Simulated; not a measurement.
The gradient vanishes at this geometry of [SiH2(NH2)]+ (point group C2v).

```xyz
6

Si     0.3811     0.6602     0.0000
H      1.8669     0.6980     0.0000
H     -0.3290     1.9658     0.0000
N     -0.4479    -0.7758     0.0000
H     -0.7356    -1.2741    -0.8445
H     -0.7356    -1.2741     0.8445
```
Charge +1, spin multiplicity 1.

**Question.** A frequency calculation with PBE-D3(BJ)/def2-TZVP, restricted follows. What does it show?

**Answer.** First-order saddle, 974i cm⁻¹. Modes (cm⁻¹): 974i, 140, 573, 663, 809, 945, 999, 1479, 2196, 2246, 3439, 3512. The lowest imaginary mode moves mainly H6, H5, H2, H3. Stepping along it and relaxing lowers the energy by 103.0 kJ/mol: the bonds are kept, in a shape that is trigonal planar (that point against this one: sorted bond angles differing by up to 9°; H–N–Si–H torsions 0/180° against 90°), and the point group is then C2v (minimum). The finite-difference Hessian keeps the D3 coordination weights fixed.
